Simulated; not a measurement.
V, configuration [Ar] 3d3 4s2 (the NIST ground configuration). Calculated with a radial shooting solver on a logarithmic mesh with Libxc functionals: scalar-relativistic Kohn-Sham, exchange-only PBE, spin-polarised, spherical densities, point nucleus; open shells are filled with parallel spins first.

Radial electron density D(r) = 4 pi r^2 rho(r):

| r (bohr) | D(r) (e/bohr) | spin D(r) |
|---|---|---|
| 0.003345 | 1.069 | 0.0000212 |
| 0.003863 | 1.386 | 0.0000274 |
| 0.004461 | 1.792 | 0.0000353 |
| 0.005152 | 2.305 | 0.0000452 |
| 0.00595 | 2.952 | 0.0000575 |
| 0.006871 | 3.758 | 0.0000725 |
| 0.007872 | 4.692 | 0.0000895 |
| 0.009092 | 5.893 | 0.000111 |
| 0.0105 | 7.337 | 0.000135 |
| 0.01213 | 9.045 | 0.000161 |
| 0.014 | 11.02 | 0.000187 |
| 0.01617 | 13.26 | 0.000209 |
| 0.01853 | 15.57 | 0.000222 |
| 0.0214 | 18.14 | 0.000217 |
| 0.02471 | 20.73 | 0.000179 |
| 0.02854 | 23.16 | 0.0000892 |
| 0.03296 | 25.22 | -0.0000808 |
| 0.03807 | 26.71 | -0.000364 |
| 0.04361 | 27.40 | -0.000770 |
| 0.05037 | 27.27 | -0.00138 |
| 0.05817 | 26.29 | -0.00218 |
| 0.06718 | 24.66 | -0.00313 |
| 0.07758 | 22.82 | -0.00406 |
| 0.08889 | 21.39 | -0.00458 |
| 0.1027 | 20.74 | -0.00405 |
| 0.1186 | 21.36 | -0.00108 |
| 0.1369 | 23.26 | 0.00654 |
| 0.1581 | 25.96 | 0.0223 |
| 0.1826 | 28.49 | 0.0511 |
| 0.2092 | 29.72 | 0.0964 |
| 0.2416 | 28.94 | 0.172 |
| 0.279 | 25.79 | 0.283 |
| 0.3223 | 20.90 | 0.440 |
| 0.3722 | 15.59 | 0.647 |
| 0.4298 | 11.38 | 0.903 |
| 0.4924 | 9.335 | 1.18 |
| 0.5687 | 9.246 | 1.49 |
| 0.6568 | 10.42 | 1.76 |
| 0.7585 | 11.54 | 1.96 |
| 0.876 | 11.58 | 2.03 |
| 1.004 | 10.36 | 1.98 |
| 1.159 | 8.182 | 1.81 |
| 1.339 | 5.794 | 1.56 |
| 1.546 | 3.800 | 1.28 |
| 1.785 | 2.448 | 0.994 |
| 2.062 | 1.672 | 0.739 |
| 2.362 | 1.280 | 0.530 |
| 2.728 | 1.033 | 0.341 |
| 3.151 | 0.8322 | 0.190 |
| 3.639 | 0.6293 | 0.0836 |
| 4.202 | 0.4329 | 0.0198 |
| 4.853 | 0.2669 | -0.00928 |
| 5.56 | 0.1514 | -0.0164 |
| 6.421 | 0.07297 | -0.0137 |
| 7.416 | 0.03005 | -0.00822 |
| 8.564 | 0.01026 | -0.00372 |
| 9.891 | 0.002818 | -0.00127 |
| 11.42 | 0.0006058 | -0.000326 |
| 13.09 | 0.0001108 | -0.0000682 |

D(r) has 3 maxima, at r = 0.0458, 0.214, 0.822 bohr, and minima at 0.103, 0.529 bohr, inside which lie 2.14, 10.47 electrons.

The calculation behind this took 0.16 s of wall time on one thread (processor not recorded).
